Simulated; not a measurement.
Question: The mean radii <r> (bohr) of the occupied orbitals of an atom or ion are listed with their occupations. Calculated with a radial shooting solver on a logarithmic mesh with Libxc functionals: scalar-relativistic Kohn-Sham, LDA (Slater exchange, Perdew-Wang correlation), spin-unpolarised, spherical densities, finite nucleus; Fermi nuclear charge, rms radius of each element as measured or else 0.836 A^(1/3) + 0.57 fm.

| orbital | occ. | <r> |
|---|---|---|
| 1s | 2 | 0.01530 |
| 2s | 2 | 0.06432 |
| 2p | 6 | 0.05880 |
| 3s | 2 | 0.1643 |
| 3p | 6 | 0.1662 |
| 3d | 10 | 0.1501 |
| 4s | 2 | 0.3321 |
| 4p | 6 | 0.3451 |
| 4d | 2 | 0.3427 |
| 5s | 2 | 0.5720 |

Name the element and its charge.

Answer: Z = 85, astatine, charge +45: At45+ in [Kr] 4d2 5s2. The 1s radius gives Z: for a bare nucleus <r> = (2 gamma + 1)/(2Z) with gamma = sqrt(1 - (Z/c)^2), 0.01511 bohr for Z = 85, and screening makes it slightly larger (0.01530 here). The occupations add up to 40, and the charge is Z minus that.

The run behind this took 0.14 s (wall time) on one thread (processor not recorded).
